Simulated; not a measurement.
A structure relaxed at PBE-D4/def2-SVP, charge 0, singlet:

```xyz
42

In    1.3705    1.0290   -0.5510
C     3.3592    0.3797    0.1385
C     3.3065   -0.8830    1.0031
C     0.5339    2.6966   -1.7154
C     0.8585    4.0952   -1.1820
N     0.3656   -0.8503   -1.3459
C    -0.2510   -0.7676   -2.6758
In   -1.0309   -1.0904    0.4309
C    -0.2608   -2.8034    1.5871
C     0.2953   -3.9393    0.7231
C    -3.0072   -0.4238   -0.2719
C    -4.0619   -0.2482    0.8247
N    -0.0068    0.7699    1.2454
C    -0.8597    1.9097    1.6026
H     3.8246    1.2220    0.6925
H     3.9895    0.2191   -0.7618
H     4.3159   -1.2150    1.3345
H     2.7061   -0.7362    1.9265
H     2.8520   -1.7447    0.4687
H     0.8865    2.5805   -2.7622
H    -0.5645    2.5276   -1.7417
H     0.3981    4.8999   -1.7984
H     0.4917    4.2420   -0.1442
H     1.9511    4.2921   -1.1649
H     1.0456   -1.6236   -1.3421
H    -0.7956   -1.6967   -2.9613
H    -0.9933    0.0566   -2.6982
H     0.4858   -0.5572   -3.4849
H     0.5257   -2.4008    2.2611
H    -1.0766   -3.1716    2.2441
H     1.1323   -3.6027    0.0733
H     0.6932   -4.7804    1.3342
H    -0.4759   -4.3712    0.0501
H    -3.3509   -1.1504   -1.0385
H    -2.8346    0.5321   -0.8126
H    -5.0396    0.0988    0.4206
H    -4.2601   -1.1959    1.3685
H    -3.7516    0.4973    1.5871
H     0.5564    0.5040    2.0655
H    -0.2787    2.8106    1.9068
H    -1.5668    1.6817    2.4331
H    -1.4774    2.2079    0.7306
```

Question: Give its formula, name or SMILES.

Answer: (Et2In-mu-NHMe)2 (C10H28In2N2).

Question: Summarise the bond lengths by kind (pairs closer than 1.2 times the sum of covalent radii, bridged metal pairs left out).

Answer: 4 × C–C 1.53 Å; 4 × In–N 2.27 to 2.28 Å; 4 × C–In 2.20 to 2.21 Å; 2 × C–N 1.47 Å; 26 × C–H 1.11 Å; 2 × H–N 1.03 Å.

In the def2 sets In takes a core potential; there is no spin–orbit coupling.

The PBE-D4/def2-SVP relaxation behind this (42 atoms in its input) took 2.3 min of wall time on one NVIDIA H100 GPU, with 2 threads of AMD EPYC 7R13. Command: `dft run in.yaml --threads 2 --pin off --events-out ev --progress --plain --max-ram 22528MiB --backend cuda --devices 0, --max-vram 18GiB`. The host and GPU were shared, and the program was a development build.
